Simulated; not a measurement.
Relaxation path of [GaH3(OH)]− (start shape: square planar, trans H/H, H/O). Level of theory: PBE/def2-TZVPD, restricted as run.

```xyz
6

Ga     0.0000     0.4310    -0.1465
H      1.4930     0.4310    -0.1465
H      0.0000     1.9240    -0.1465
H     -1.4930     0.4310    -0.1465
O      0.0000    -1.4035    -0.1465
H      0.0000    -1.8134     0.7326
```
Charge -1, spin multiplicity 1.

Energy above the end point at the optimiser's evaluations (trial steps that it rejected included):

| evaluation | kcal/mol |
|---|---|
| 1 | 72.47 |
| 2 | 51.66 |
| 3 | 41.73 |
| 5 | 22.88 |
| 6 | 14.06 |
| 7 | 7.48 |
| 8 | 3.07 |
| 9 | 0.61 |
| 10 | 0.06 |
| 12 | 0.00 |
| 13 | 0.00 |
| 14 | 0.00 |

Distances along the way (Å):

| evaluation | Ga1–H3 | Ga1–H2 | Ga1–H4 |
|---|---|---|---|
| 1 | 1.49 | 1.49 | 1.49 |
| 3 | 1.70 | 1.67 | 1.67 |
| 6 | 1.71 | 1.65 | 1.65 |
| 8 | 1.67 | 1.64 | 1.64 |
| 11 | 1.64 | 1.63 | 1.63 |
| 14 | 1.64 | 1.63 | 1.63 |

Outcome: the intended bonds are there, in a shape that is tetrahedral; probably a shallow saddle point (48i cm⁻¹; another run reaches a lower structure with the same bonds) (Cs). The symmetry of the start probably held the run here.
